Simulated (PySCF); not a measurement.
**Computed structure and properties of [ReOF6]−**

System: [ReOF6]− (singlet); start: template (C5v). Method: PySCF 2.14.0, RKS TPSS, Re def2-SVP with ECP60, O def2-SVP, F def2-SVP; non-relativistic Hamiltonian with scalar-relativistic core potentials where named; density fitting; no spin-orbit coupling.

Input of the relaxation:

```python
mol = gto.M(atom='''
Re    -0.00000     0.00000     0.02766
O     -0.00000     0.00000     1.52246
F      0.00000    -0.00000    -1.69234
F      1.71999     0.00001     0.02766
F      0.53149     1.63581     0.02766
F     -1.39151     1.01097     0.02766
F     -1.39149    -1.01100     0.02766
F      0.53152    -1.63580     0.02766''',
    basis={'Re': 'def2-SVP', 'O': 'def2-SVP', 'F': 'def2-SVP'},
    ecp={'Re': 'def2-SVP'},
    charge=-1, spin=0)
mf = dft.RKS(mol, xc='TPSS')
mf.grids.atom_grid = (50, 194)
mf = mf.density_fit()  # fitting sets: Re def2-universal-JKFIT, O def2-universal-JKFIT, F def2-universal-JKFIT
mf.conv_tol = 1e-08; mf.max_cycle = 55
mf.kernel(dm0)  # dm0: converged density of the start geometry
# quasi-Newton relaxation in Cartesian coordinates to a largest gradient under 0.00045 Eh/bohr, steps kept in the point group
```

Run from Python with OMP_NUM_THREADS=4; the lines above give its settings. Where DIIS fails, smearing, a level shift and second-order steps follow.
It took 34 s on 4 threads of Arm Neoverse V1, with other jobs on the host, from the converged density of the start.

Course of the relaxation:

```csv
step,energy above end (eV),largest force component within the symmetry (eV/Å)
0,8.0704,24.510
1,0.9499,5.635
2,0.0937,2.032
3,0.0083,0.775
4,0.0002,0.158
5,0.0000,0.033
6,0.0000,0.004
```

Relaxed geometry (C5v):

```xyz
8

Re    0.0000    0.0000    0.1004
O     0.0000    0.0000    1.8172
F     0.0000    0.0000   -1.8260
F     1.9207    0.0000   -0.0191
F     0.5935    1.8267   -0.0191
F    -1.5539    1.1289   -0.0191
F    -1.5539   -1.1290   -0.0191
F     0.5935   -1.8267   -0.0191
```

```tsv
contact	Å
Re1–O2 (O)	1.717
Re1–F3 (F)	1.926
Re1–F4 (F)	1.924
Re1–F5 (F)	1.924
Re1–F6 (F)	1.924
Re1–F7 (F)	1.924
Re1–F8 (F)	1.924
```

On the finer grid (75, 302):

The HOMO is -3.03 eV and the LUMO is 0.11 eV. The dipole about the centre of mass is 0.88 D, the set of Mulliken populations of Re1 outside the core potential is s 2.42, p 6.58, d 4.41, f 0.28 and the D3(BJ) dispersion energy (not in the energies) is -0.202 eV.

| atom | Mulliken (e) | Löwdin (e) | spin (e) |
| --- | --- | --- | --- |
| Re1 | 1.31 | 0.14 | 0.00 |
| O2 | -0.32 | -0.08 | 0.00 |
| F3 | -0.36 | -0.19 | 0.00 |
| F4 | -0.33 | -0.17 | 0.00 |
| F5 | -0.33 | -0.17 | 0.00 |
| F6 | -0.33 | -0.17 | 0.00 |
| F7 | -0.33 | -0.17 | 0.00 |
| F8 | -0.33 | -0.17 | 0.00 |

No frequency check is given for this geometry.

Rigid scan of O along the line from its metal:

(distance to O2 (Å), energy (eV)): (1.42, 4.128), (1.52, 1.500), (1.62, 0.309), (1.72, 0.000), (1.82, 0.214), (1.92, 0.725), (2.02, 1.387), (2.17, 2.477)

Taking off one F (charge -1, singlet; the rest: singlet) in vacuum, both parts rigid, costs 7.41 eV; the small basis without counterpoise inflates it.

Rigid scan of F along the line from its metal:

distance to F3 (Å), energy (eV) and a bar:
```
     1.63      1.876 ###############
     1.73      0.684 #####
     1.83      0.141 #
     1.93      0.000 
     2.03      0.101 #
     2.13      0.341 ###
     2.33      1.002 ########
     2.63      2.021 ################
     3.03      3.060 ########################
     3.53      3.816 ##############################
```

One start shape was tried, so this needn't be the lowest isomer.
